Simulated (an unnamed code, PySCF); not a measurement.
C2H4BN3, SMILES NB1N=CC=N1.

The structure is a stationary point at B3LYP-D3(BJ)/def2-SVP. The structure was generated by enumeration, and PubChem lists no compound with its InChIKey, so it may never have been made. The values are those of a single conformer.

Vertical ionisation energy (IE) and electron affinity (EA) in eV. Rows of orbital energies are one-electron estimates. Where ΔSCF, EOM or ADC give a negative EA the extra electron is unbound and the value depends on the basis.

```
level                                                                        IE    EA
-------------------------------------------------------------------------  ----  ----
−ε(HOMO), −ε(LUMO), r2SCAN/def2-TZVP (PySCF)                               6.34  3.36
−ε(HOMO), −ε(LUMO), PBE/def2-TZVP (PySCF)                                  5.99  3.46
ΔSCF, CAM-B3LYP/def2-TZVPD (unnamed code), final states of multiplicity 2 and 2  9.93  0.63
ΔSCF, PBE/def2-TZVPD (unnamed code), final states of multiplicity 2 and 2        9.38  0.67
```

What vertical singlet–triplet gap does ΔSCF give with CAM-B3LYP/def2-TZVPD (unnamed code) and with PBE/def2-TZVPD (unnamed code)? (An estimate is asked for; the answer gives what the named calculation found.)

2.93 and 2.50 eV (triplet above singlet where positive).
